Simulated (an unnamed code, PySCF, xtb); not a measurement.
Two conformers of C4H6S (SMILES C=CSC=C), B3LYP-D3(BJ)/def2-TZVP minima.
Conformer 1 (charge 0, multiplicity 1, Z-matrix in Å and degrees):
```
C
C 1 1.3283
H 2 1.0822 1 120.54
H 2 1.0824 3 117.45 1 179.08
H 1 1.0846 2 121.65 3 -1.85
S 1 1.7550 5 115.00 2 -175.22
C 6 1.7535 1 102.66 5 -40.70
C 7 1.3299 6 128.36 1 -14.71
H 8 1.0812 7 122.70 6 -1.91
H 8 1.0816 9 117.25 7 179.48
H 7 1.0842 8 120.77 9 178.22
```
Conformer 2 (charge 0, multiplicity 1, Z-matrix in Å and degrees):
```
C
C 1 1.3293
H 2 1.0788 1 123.26
H 2 1.0819 3 117.31 1 178.63
H 1 1.0850 2 119.90 3 178.47
S 1 1.7546 5 108.99 2 177.44
C 6 1.7546 1 109.01 5 162.02
C 7 1.3293 6 131.04 1 -20.94
H 8 1.0788 7 123.26 6 1.70
H 8 1.0819 9 117.30 3 -127.40
H 7 1.0850 8 119.90 9 178.48
```

No zero-point or thermal terms.

Programs: unnamed code (Gaussian orbitals); PySCF for the dispersion terms; xtb for the GFN methods. Each number belongs to the level named beside it.

One of these levels gives 138.6 meV for the electronic energy of conformer 2 less that of conformer 1. Which?
(A) SVWN5/def2-TZVPP
(B) BHLYP/def2-TZVPP
(C) PBE0-D4/def2-TZVPP
(D) GFN1-xTB

B, BHLYP/def2-TZVPP. The others give 22.3 (GFN1-xTB), 106.8 (SVWN5/def2-TZVPP), 121.1 (PBE0-D4/def2-TZVPP)

The unnamed code is an electronic-structure program.
